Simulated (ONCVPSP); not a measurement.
## PBE ONCV dataset for Es, scalar-relativistic all-electron reference.

```json
{
  "Element": "Es (Z = 99)",
  "Generator": "ONCVPSP 4.0.1",
  "Type": "optimised norm-conserving Vanderbilt (ONCV)",
  "Functional": "PBE",
  "Relativity": "scalar-relativistic",
  "Frozen core": "[Xe] 4f14 5d10",
  "Valence charge": "21",
  "Reference configuration": "5f11 6s2 6p6 7s2",
  "Partial waves": "6s+7s: rc 2.35 bohr, ncon 3, nbas 7, qcut 6.6 1/bohr, 2 projectors; 6p: rc 2.55 bohr, ncon 4, nbas 8, qcut 6.2 1/bohr, 2 projectors, debl 3.8 Ha; d scattering state at 0.03 Ha: rc 2.65 bohr, ncon 3, nbas 7, qcut 3.9 1/bohr, 2 projectors, debl 3.3 Ha; 5f: rc 1.25 bohr, ncon 4, nbas 9, qcut 15.8 1/bohr, 3 projectors, debl 0.7 Ha",
  "Local potential": "polynomial inside 1.00 bohr (lpopt 5, dvloc0 3 Ha)",
  "Core correction": "none"
}
```

In the d channel the program set the typed energies aside and used 0.050, 3.350 Ha.

Poles of the logarithmic derivatives, all-electron (AE) and pseudo (PS). Narrow ghost or core levels that the grid stepped over were put in at their known energies. s: poles at -2.0, 2.7 (AE) and -2.0, 2.6 (PS) Ha. p: poles at -0.7, 3.2 (AE) and -0.9, -0.7, 3.2 (PS) Ha. d: poles at 0.7, 4.4 (AE) and 0.7, 4.3, 4.6 (PS) Ha. f: poles at 1.7 (AE) and 1.7 (PS) Ha. Test radii: s 2.38, p 2.59, d 2.69, f 1.27 bohr.

- Cutoffs needed: 81 Ha and 93 Ha (the cutoffs (Ha) at which the residual kinetic energy of the hardest occupied pseudo-wave falls to 1 and 0.1 mHa per electron)
- Ghost test: ghosts flagged at negative energy: s at -257.1 eV, p at -25.3 eV; GHOST(+) flagged for d at 118.1 eV; a true bound ghost makes a file unfit for plane-wave use
- Configuration tests: 4 of 4 tests not solved or not reliable

Run time: the ONCVPSP run behind this took 5.8 s of wall time on one thread (processor not recorded).
